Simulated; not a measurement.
The numbers below are computed, except where a source is named.
Bh V, configuration [Rn] 5f14 6d3. Level of theory: Dirac Kohn-Sham, LDA (Slater exchange, VWN5 correlation), spin-unpolarised, spherical densities, finite nucleus; open shells are shared between the two j in proportion to 2j + 1; Fermi nuclear charge, rms radius 5.97 fm (estimated from 0.836 A^(1/3) + 0.57 fm) (a radial shooting solver on a logarithmic mesh with Libxc functionals).

Normalised radial functions P(r) = r R(r) (large component), r in bohr:

r	6p3/2	6d5/2
0.001393	0.0044	0.0000
0.001903	0.0075	0.0001
0.002579	0.0127	0.0002
0.003523	0.0214	0.0004
0.004814	0.0353	0.0009
0.006576	0.0567	0.0021
0.008984	0.0876	0.0048
0.01218	0.1268	0.0103
0.01663	0.1708	0.0218
0.02272	0.2023	0.0436
0.03104	0.1909	0.0803
0.04241	0.1009	0.1321
0.05748	-0.0671	0.1825
0.07853	-0.2419	0.1930
0.1073	-0.2461	0.1052
0.1466	0.0264	-0.0882
0.1986	0.3440	-0.2551
0.2714	0.2632	-0.1919
0.3707	-0.2709	0.1384
0.5065	-0.5418	0.3977
0.6919	-0.0219	0.2180
0.9377	0.7437	-0.2896
1.281	1.0213	-0.7376
1.75	0.7176	-0.8281
2.391	0.2915	-0.5898
3.266	0.0633	-0.2632
4.427	0.0066	-0.0680
6.048	0.0002	-0.0079
8.262	0.0000	-0.0003

6p3/2: eigenvalue -79.078 eV, 4 radial nodes at r = 0.0515, 0.143, 0.321, 0.698 bohr, <r> = 1.37 bohr, 90 % of the charge inside 1.96 bohr. 6d5/2: eigenvalue -41.590 eV, 3 radial nodes at r = 0.129, 0.330, 0.797 bohr, <r> = 1.86 bohr, 90 % of the charge inside 2.72 bohr.

Run time: the run behind this needed 0.28 s of wall time on one thread (processor not recorded).
